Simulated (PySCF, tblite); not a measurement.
Compound: C₇H₁₁ClSi.
Cartesian coordinates in Å at the GFN2-xTB level; atoms count from 1:
```xyz
20
C7H11ClSi angstrom
C      2.561   -0.204    1.557
C      1.522   -0.698    0.938
C      0.981   -1.485   -0.174
C      0.063   -0.812    0.836
C     -0.801    0.362    0.451
Cl    -1.303    1.149    1.999
C     -0.144    1.373   -0.500
Si    -1.276    0.803   -1.931
C     -2.019   -0.055   -0.394
H      3.567   -0.402    1.223
H      2.451    0.418    2.431
H      1.041   -1.081   -1.174
H      1.063   -2.563   -0.139
H     -0.432   -1.469    1.545
H     -0.347    2.393   -0.181
H      0.936    1.267   -0.568
H     -2.095    1.827   -2.571
H     -0.656   -0.090   -2.910
H     -2.935    0.410   -0.035
H     -2.180   -1.131   -0.404
```

Computed with PBE0/pcSseg-1 in PySCF (dipole) on a GFN2-xTB geometry, gas phase.

Masses are those of the commonest isotopes; rigid-rotor values at the optimised geometry. The values belong to one conformer with, in the numbering `[CH2:1]=[C:2]1[CH2:3][C@@H:4]1[C:5]1([Cl:6])[CH2:7][SiH2:8][CH2:9]1`, C3–C4–C5–Cl6 -163°, C1–C2–C3–C4 -178°, C2–C3–C4–C5 111°, C4–C5–C7–Si8 109°, C5–C7–Si8–C9 10°.

(1) Give the principal moments of inertia and the rotational constants in MHz.

(2) What kind of rotor is it?

(3) Is it planar, by Δ = Ic − Ia − Ib?

(4) Give the other two planar moments, Paa and Pbb, and the rms extents of the mass along the axes.

(5) Which types of transition are allowed, and where do some lines up to J = 2 fall?

(6) Estimate the classical rotational partition function at 10 K, 100 K and 200 K.

Answers

(1) Ia = 340.58, Ib = 490.16, Ic = 678.18 u·Å²; 505379 MHz·u·Å²/I gives A = 1484, B = 1031, C = 745.2 MHz.

(2) An asymmetric top: κ = (2 × 1031 − 1484 − 745.2)/(1484 − 745.2) = -0.23.

(3) Not planar: Δ = Ic − Ia − Ib = -152.57 u·Å². For a rigid frame Δ = −2 Σ m c², so Σ m c² = 76.28 u·Å² lies off the ab plane: 21.04 from hydrogen and 55.25 from heavier atoms. The atom farthest from that plane is 2.00 Å away.

(4) Paa = Σ m a² = (Ib + Ic − Ia)/2 = 413.88 and Pbb = Σ m b² = (Ia + Ic − Ib)/2 = 264.30 u·Å². With the mass M = 158.03 u, the rms extents √(P/M) along a, b and c are 1.62, 1.29, 0.69 Å.

(5) The dipole components are |μa| = 0.52 D, |μb| = 2.12 D, |μc| = 0.22 D. Intensities carry the squares of the components, which stand as 0.06 : 1.00 : 0.01 (a : b : c). Some lines, for components of 0.1 D or more:

```
type  branch         J(Ka,Kc)   MHz  lower level (cm⁻¹)
   c       Q  1(1,1) ← 1(0,1)   453               0.059
   b       Q  1(1,0) ← 1(0,1)   739               0.059
   a       Q  2(1,1) ← 2(1,2)   858               0.183
   b       Q  2(1,1) ← 2(0,2)  1123               0.174
   c       Q  2(2,1) ← 2(1,1)  1358               0.212
   b       Q  2(2,0) ← 2(1,1)  1457               0.212
   a       R  1(0,1) ← 0(0,0)  1776               0.000
   b       Q  2(2,1) ← 2(1,2)  2216               0.183
   b       R  1(1,1) ← 0(0,0)  2229               0.000
   c       R  1(1,0) ← 0(0,0)  2515               0.000
   b       R  2(0,2) ← 1(1,1)  3001               0.074
   a       R  2(1,2) ← 1(1,1)  3267               0.074
   a       R  2(0,2) ← 1(0,1)  3454               0.059
   b       R  2(1,2) ← 1(0,1)  3719               0.059
   a       R  2(1,1) ← 1(1,0)  3838               0.084
   c       R  2(1,1) ← 1(0,1)  4577               0.059
   b       R  2(2,1) ← 1(1,0)  5197               0.084
   c       R  2(2,0) ← 1(1,0)  5296               0.084
   c       R  2(2,1) ← 1(1,1)  5483               0.074
   b       R  2(2,0) ← 1(1,1)  5581               0.074
```

(6) Point group C1, symmetry number σ = 1; q = (√π/σ)·√((kT/h)³/(ABC)), k/h = 20836.6 MHz/K: 4990 at 10 K, 158000 at 100 K, 447000 at 200 K.

Its GFN2-xTB frequencies are all real (lowest 48 cm⁻¹). These are rigid-rotor constants of the computed structure; measured ground-state constants (B0) also hold zero-point vibration. Quadrupole hyperfine structure (35Cl) is left out.

Wall times with 20 atoms in the input: PBE0/pcSseg-1 NMR shielding in PySCF, 1.8 min, on one thread of Arm Neoverse N1. Time covers all that its run computed. The hosts were shared with other jobs.
